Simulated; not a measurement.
**Which is lower?**

Two relaxed structures of C2H4BO (charge +1), closed shell (PBE0-D4/def2-TZVP; forces vanish, vibrations not checked).

A:

| atom | x (Å) | y (Å) | z (Å) |
| --- | --- | --- | --- |
| B1 | 0.2374 | -0.9356 | 0.3148 |
| C2 | 0.1743 | 0.5248 | 0.4702 |
| C3 | -0.4743 | 1.2647 | -0.4467 |
| O4 | 0.2046 | -2.1809 | 0.2217 |
| H5 | -0.9577 | 0.8317 | -1.3164 |
| H6 | -0.5392 | 2.3432 | -0.3427 |
| H7 | 0.6494 | 0.9839 | 1.3338 |
| H8 | 0.7633 | -2.8798 | -0.1428 |

B:

B1  (-0.472, 1.062, -0.531)
C2  (0.306, 0.462, 0.716)
C3  (0.224, -0.770, 0.446)
O4  (-0.003, -1.938, 0.152)
H5  (-0.913, 0.337, -1.363)
H6  (-0.569, 2.244, -0.550)
H7  (0.764, 0.994, 1.541)
H8  (0.662, -2.391, -0.411)
(Å)

Computed with an electronic-structure code (basis: def2-TZVPP); correlated methods freeze the cores. B3LYP uses VWN-RPA correlation.

(1) Which structure is lower at CCSD(T), and by how much? (An estimate is asked for; the value comes from the calculation.)

The T1 diagnostic stays at or below 0.018.

Results:

(1) By the calculation: A, by 72.07 kcal/mol (electronic energy, against the other). By their contacts, A is C₂H₄BO ([CH2][CH][B][OH]), total charge +1 and B is C₂H₄BO ([BH2][CH][C][OH]), total charge +1.

All methods give the same order:

```csv
method,E(B) − E(A) (kcal/mol)
PBE-D4,67.43
r2SCAN-D4,69.27
PBE0-D4,70.19
B3LYP-D4,71.63
wB97M-V,71.95
HF,75.02
MP2,73.62
CCSD,72.94
CCSD(T),72.07
```

Labels in which every atom is bracketed show which atoms are joined, not bond orders.

For scale, one of the runs: CCSD(T)/def2-TZVPP, 180 basis functions, launched by `dft run in.yaml --threads 2 --pin off --events-out ev --progress --plain --max-ram 4352MiB`. The run took 38 s on 2 CPU threads of an Intel Xeon (shared host), with 1.8 GiB of host memory at its peak.
